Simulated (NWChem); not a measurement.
```csv
,SMILES,formula,geometry optimised at
A,[F][InH2],InH2F,PBE0/def2-SVP
B,[InH2][I],InH2I,PBE0/def2-SVP
C,N[Te]N,N2H4Te,PBE0/def2-SVP
D,[InH3],InH3,PBE0/def2-SVP
```

Question: Rank by lowest singlet excitation energy, lowest first, as NWChem gives it at B3LYP/def2-SVPD, TDA; def2 core potentials past Kr. Flexible species stand in one conformer each, which need not be the lowest.

Answer: B (3.73 eV), C (4.02 eV), D (4.72 eV), A (5.27 eV)
